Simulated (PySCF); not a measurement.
**First hyperpolarisability: `c1(C)cccc(=O)cc1`, C$_{8}$H$_{8}$O**

Geometry:
```
atom   x (Å)   y (Å)   z (Å)
  C1   2.612   0.458  -0.185
  C2   1.136   0.181  -0.142
  C3   0.687  -1.104  -0.268
  C4  -0.655  -1.599  -0.259
  C5  -1.844  -0.953  -0.127
  C6  -2.138   0.472   0.051
  O7  -3.299   0.847   0.150
  C8  -1.055   1.464   0.113
  C9   0.294   1.339   0.032
 H10   2.944   0.956   0.741
 H11   3.198  -0.462  -0.308
 H12   2.859   1.138  -1.016
 H13   1.456  -1.872  -0.394
 H14  -0.728  -2.685  -0.380
 H15  -2.757  -1.555  -0.151
 H16  -1.456   2.474   0.248
 H17   0.848   2.281   0.113
```

Level of theory: quadratic response CAM-B3LYP/aug-cc-pVDZ first hyperpolarisability, Taylor convention, gas phase in PySCF 2.14.0. Geometry: PBE0-D3(BJ)/def2-SVP.

(1) What is the first hyperpolarisability, and how does it disperse?

(2) Which lowest excitations, dipole and polarisabilities go with it?

Results:

(1) In au, Taylor convention; the vector part is βᵢ = ⅓ Σⱼ (βᵢⱼⱼ + βⱼᵢⱼ + βⱼⱼᵢ); β∥ is 3/5 of the vector part along the dipole, the dipole points from − to +:
```tsv
process	λ (nm)	β vector norm	β∥	β HRS	depolarisation ratio
static β(0;0,0)	∞	85.5	41.4	47.6	2.69
second harmonic β(−2ω;ω,ω)	1907	101.1	51.5	53.5	2.79
Pockels β(−ω;ω,0)	1907	90.4	44.5	–	–
second harmonic β(−2ω;ω,ω)	1064	149.1	81.7	72.7	2.79
Pockels β(−ω;ω,0)	1064	102.3	52.3	–	–
```

(2) S1 3.94 eV (f = 0.084); S2 3.95 eV (f = 0.000); S3 4.23 eV (f = 0.000); dipole 5.21 D; isotropic α 104.2 au static, 104.8 au at 1907 nm, 106.1 au at 1064 nm, 106.6 au at 953.5 nm, 113.1 au at 532 nm.

Timing: the PySCF run behind this (17 atoms in its input) took 51 s on one thread of Intel Xeon 6975P-C, with a peak memory of 1.1 GiB. The host was shared with other jobs, which can slow a run.
